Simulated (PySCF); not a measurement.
A species of formula C2H9FSSi2 has this rotational fingerprint, computed with wB97X-D/def2-SVPD in PySCF (dipole) on a GFN2-xTB geometry, gas phase:

| Item | Value |
| --- | --- |
| Rotational constants | A = 2380, B = 1089, C = 874.4 MHz |
| Dipole components | \|μa\| = 0.84 D, \|μb\| = 0.21 D, \|μc\| = 0.10 D |
| Inertial defect | -98.45 u·Å² |
| κ | -0.71 |

**Question.** Which structure is it? (One computed conformer of each.)
A. `[CH3:1][SiH2:2][C@H:3]([F:4])[SiH2:5][SH:6]` with C1–Si2–C3–F4 -171°, Si2–C3–Si5–S6 -70°, C3–Si5–S6–H -49°
B. `[CH3:1][C@H:2]([F:3])[SiH2:4][S:5][SiH3:6]` with C1–C2–Si4–S5 54°, C2–Si4–S5–Si6 52°
C. `[CH3:1][SiH2:2][Si@@H:3]([F:4])[S:5][CH3:6]` with C1–Si2–Si3–F4 61°, Si2–Si3–S5–C6 -165°
D. `[CH3:1][Si@@H:2]([F:3])[S:4][CH2:5][SiH3:6]` with C1–Si2–S4–C5 -153°, Si2–S4–C5–Si6 -81°
E. `[F:1][C@H:2]([CH2:3][SiH3:4])[SiH2:5][SH:6]` with F1–C2–C3–Si4 -54°, F1–C2–Si5–S6 176°, C2–Si5–S6–H 174°
F. `[CH3:1][Si@@H:2]([CH2:3][F:4])[S:5][SiH3:6]` with C1–Si2–C3–F4 -172°, C1–Si2–S5–Si6 -166°

**Answer.** E. It is F[C@H](C[SiH3])[SiH2]S, an asymmetric top, point group C1. The candidates at the same level (rigid rotor, commonest isotopes):

```tsv
SMILES	A (MHz)	B (MHz)	C (MHz)	μa (D)	μb (D)	μc (D)	Δ (u·Å²)	point group	rotor
C[Si@@H](F)SC[SiH3]	3296	982.5	873.0	0.35	0.14	0.42	-88.78	C1	near-prolate asymmetric top
F[C@H](C[SiH3])[SiH2]S	2380	1089	874.4	0.84	0.21	0.10	-98.45	C1	asymmetric top
C[SiH2][C@H](F)[SiH2]S	2016	1280	842.5	0.05	1.17	0.84	-45.76	C1	asymmetric top
C[SiH2][Si@@H](F)SC	3857	915.5	785.4	0.88	0.32	0.92	-39.60	C1	near-prolate asymmetric top
C[C@H](F)[SiH2]S[SiH3]	2282	1339	1068	1.37	0.04	0.15	-125.60	C1	asymmetric top
C[Si@@H](CF)S[SiH3]	2137	1399	903.4	1.64	0.30	0.44	-38.29	C1	asymmetric top
```

`C[SiH2][Si@@H](F)SC` has A 62 % too high; `C[C@H](F)[SiH2]S[SiH3]` has B 23 % too high; `C[SiH2][C@H](F)[SiH2]S` has B 18 % too high; `C[Si@@H](CF)S[SiH3]` has B 28 % too high; `C[Si@@H](F)SC[SiH3]` has A 39 % too high. No structure here is proved a minimum.

Cost: 6 timed runs behind this (TDDFT wB97X-D/def2-SVPD; inputs of 15 atoms) needed 39 to 85 s of wall time each (median 62 s), on one thread of various Arm Neoverse processors. The hosts were shared, so the times are rough.
